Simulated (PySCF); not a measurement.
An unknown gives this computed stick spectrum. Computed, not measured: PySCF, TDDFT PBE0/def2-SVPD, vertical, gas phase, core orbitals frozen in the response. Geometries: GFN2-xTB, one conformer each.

| state | E (eV) | f |
| --- | --- | --- |
| S1 | 4.51 | 0.0001 |
| S2 | 6.22 | 0.0013 |
| S3 | 6.64 | 0.054 |
| S4 | 6.80 | 0.107 |
| S5 | 7.21 | 0.018 |
| S6 | 7.50 | 0.017 |

Triplets computed (Tamm–Dancoff): 3.91, 4.47 eV.

**Question.** Which structure fits? All have the formula C6H10O.
A. `COC[C@@H]1C=CC1`
B. `C1CC1(O)CC=C`
C. `C=CCCC(C)=O`
D. `C1(C)C(C=1C)OC`
E. `C[C@@]1(OCC1)C=C`

**Answer.** C. Its S1, at 4.51 eV, is the lowest among the candidates; the nearest of the others has S1 at 6.09 eV. S1 is HOMO→LUMO (80%), HOMO-1→LUMO (18%). Löwdin shares by element: HOMO oxygen 40%, carbon 34% or more (atoms not listed hold the other 26%); LUMO carbon 52% or more, oxygen 34%. At the same level the other candidates give, for their lowest levels:
- `COC[C@@H]1C=CC1`: 6.50 eV (f 0.075); 6.75 eV (f 0.003); 7.18 eV (f 0.012); 7.27 eV (f 0.074); 7.31 eV (f 0.036); T1 4.29 eV; HOMO -7.02, LUMO 0.30 eV
- `COC1C(C)=C1C`: 6.09 eV (f 0.002); 6.49 eV (f 0.005); 6.63 eV (f 0.005); 6.85 eV (f 0.074); 7.10 eV (f 0.057); T1 4.64 eV; HOMO -6.90, LUMO 0.64 eV
- `C=CCC1(O)CC1`: 6.27 eV (f 0.001); 6.87 eV (f 0.010); 7.07 eV (f 0.171); 7.32 eV (f 0.037); 7.48 eV (f 0.009); T1 4.51 eV; HOMO -7.31, LUMO 0.07 eV
- `C=C[C@]1(C)CCO1`: 6.35 eV (f 0.004); 6.93 eV (f 0.001); 7.11 eV (f 0.058); 7.36 eV (f 0.265); 7.40 eV (f 0.048); T1 4.49 eV; HOMO -7.30, LUMO 0.33 eV

Shape of the structure used: `[CH2:1]=[CH:2][CH2:3][CH2:4][C:5]([CH3:6])=[O:7]`: C1–C2–C3–C4 -118°, C2–C3–C4–C5 -179°, C3–C4–C5–C6 -177°.

Run times: 5 timed runs behind this (TDDFT PBE0/def2-SVPD; inputs of 17 atoms) took 16 to 83 s of wall time each (median 35 s), on one thread of various AMD EPYC and Arm Neoverse processors. The hosts were shared, so the times are rough.
